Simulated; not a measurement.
Results of a calculation; reference values are marked as such.
Species: the scandium ion Sc4.5+. Configuration: [Ne] 3s2 3p(up 2.5, down 2) (fractional occupations, a model configuration). Level of theory: scalar-relativistic Kohn-Sham, PBEsol, spin-polarised, spherical densities, point nucleus (a radial shooting solver on a logarithmic mesh with Libxc functionals).

Normalised radial functions P(r) = r R(r), r in bohr:

r,2p down,3s up,3p down
0.008573,0.0203,0.1555,0.0078
0.009589,0.0251,0.1698,0.0096
0.01081,0.0314,0.1860,0.0120
0.01209,0.0386,0.2019,0.0147
0.01363,0.0481,0.2195,0.0184
0.01525,0.0591,0.2363,0.0225
0.0172,0.0734,0.2543,0.0280
0.01923,0.0897,0.2708,0.0342
0.02169,0.1109,0.2876,0.0423
0.02426,0.1348,0.3018,0.0514
0.02735,0.1657,0.3147,0.0632
0.03059,0.2002,0.3237,0.0763
0.03449,0.2443,0.3289,0.0930
0.03858,0.2928,0.3286,0.1113
0.04349,0.3537,0.3213,0.1343
0.04865,0.4197,0.3067,0.1592
0.05485,0.5010,0.2813,0.1896
0.06135,0.5872,0.2473,0.2216
0.06917,0.6906,0.1988,0.2597
0.07737,0.7971,0.1418,0.2985
0.08724,0.9205,0.0679,0.3427
0.09758,1.0426,-0.0120,0.3853
0.11,1.1777,-0.1074,0.4307
0.1231,1.3037,-0.2026,0.4707
0.1387,1.4332,-0.3064,0.5080
0.1552,1.5430,-0.3993,0.5344
0.175,1.6414,-0.4868,0.5492
0.1957,1.7083,-0.5494,0.5465
0.2207,1.7460,-0.5869,0.5213
0.2468,1.7441,-0.5865,0.4732
0.2783,1.6986,-0.5411,0.3923
0.3113,1.6149,-0.4529,0.2881
0.3509,1.4836,-0.3090,0.1465
0.3925,1.3284,-0.1328,-0.0104
0.4426,1.1370,0.0905,-0.1981
0.495,0.9465,0.3172,-0.3826
0.5582,0.7435,0.5604,-0.5781
0.6243,0.5669,0.7683,-0.7457
0.7039,0.4016,0.9494,-0.8953
0.7873,0.2752,1.0629,-0.9946
0.8877,0.1716,1.1135,-1.0479
0.9929,0.1030,1.0921,-1.0440
1.119,0.0548,1.0029,-0.9844
1.252,0.0279,0.8722,-0.8850
1.412,0.0122,0.7027,-0.7454
1.579,0.0051,0.5380,-0.6001
1.78,0.0017,0.3752,-0.4459
1.991,0.0006,0.2489,-0.3168
2.245,0.0001,0.1471,-0.2037
2.511,0.0000,0.0823,-0.1247
2.832,0.0000,0.0397,-0.0670
3.167,0.0000,0.0180,-0.0340
3.571,0.0000,0.0067,-0.0146

2p down: eigenvalue -456.48 eV, 0 radial nodes, <r> = 0.307 bohr, 90 % of the charge inside 0.506 bohr. 3s up: eigenvalue -115.88 eV, 2 radial nodes at r = 0.0960, 0.422 bohr, <r> = 1.02 bohr, 90 % of the charge inside 1.51 bohr. 3p down: eigenvalue -92.663 eV, 1 radial node at r = 0.390 bohr, <r> = 1.07 bohr, 90 % of the charge inside 1.62 bohr.

Time and hardware: the calculation behind this took 0.12 s of wall time on one thread (processor not recorded).
